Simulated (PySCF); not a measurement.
# Nuclear repulsion and electron count by hand

System: HO$_{2}$, doublet, geometry from GFN2-xTB. Level: WB97M-V/cc-pVDZ (PySCF). Sums are taken with unrounded values, so a last digit can differ.

Coordinates (Å):

```
atom         x         y         z
----  --------  --------  --------
O1    -0.50301   0.32095   0.02101
O2     0.65392  -0.27520  -0.02370
H3    -1.20725  -0.36600   0.02153
```

Question: Work out the nuclear repulsion energy and the numbers of alpha and beta electrons.

Answer: In atomic units each pair adds Z_i Z_j / r_ij, with r in bohr (1 bohr = 0.529177 Å).
| pair | r (Å) | r (bohr) | Z_i Z_j | term (Eh) |
|---|---|---|---|---|
| O1-O2 | 1.3023 | 2.4609 | 64 | 26.0067 |
| O1-H3 | 0.9838 | 1.8591 | 8 | 4.3031 |
| O2-H3 | 1.8639 | 3.5223 | 8 | 2.2712 |
The sum is 32.5811 Eh; PySCF gives 32.5811 Eh. The atomic numbers add up to 17, so at charge +0 there are 17 electrons; multiplicity 2 means 1 unpaired, so 9 alpha and 8 beta.
